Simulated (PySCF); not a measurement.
# Ionisation energy of Fm⁵⁴⁺ by level of theory

Fm⁵⁴⁺ [Kr] 4d10 (1S) → Fm⁵⁵⁺ [Kr] 4d9 (2D), as a difference of total energies. Calculation: PySCF 2.14, in an even-tempered Gaussian basis (18 s from 7.7 bohr⁻², ratio 2.5; 14 p from 10 bohr⁻², ratio 2.5; 8 d from 10 bohr⁻², ratio 2.5; 4 f from 49 bohr⁻², ratio 2.7; 3 g from 73 bohr⁻², ratio 2.7); the spin-free X2C one-electron Hamiltonian (Gaussian nucleus). Correlated levels: outer shells: [Ar] 3d10 frozen; virtual orbitals above 40 to 60 times the deepest correlated orbital energy dropped. The calculations carry no spin-orbit coupling.

| method | ionisation energy (eV) |
| --- | --- |
| UHF | 3438.4 |
| LDA | 3437.9 |
| PBE | 3438.0 |
| PBE0 | 3438.7 |
| MP2 (outer shells) | 3438.9 |

Question: Estimate what SCS-MP2 (outer shells) gives.

Answer: 3438.8 eV, closest to PBE0 among the rows shown.

Question: Estimate what r2SCAN gives.

Answer: 3439.4 eV, closest to MP2 (outer shells) among the rows shown.

A first-order spin-orbit estimate (lowest level to lowest level, LS coupling) adds -33.141 eV.

Breit and QED terms and the two-electron picture change are absent.

For comparison: 3403 ± 5 eV (theoretical estimate listed by NIST; NIST Atomic Spectra Database, ionization energies).
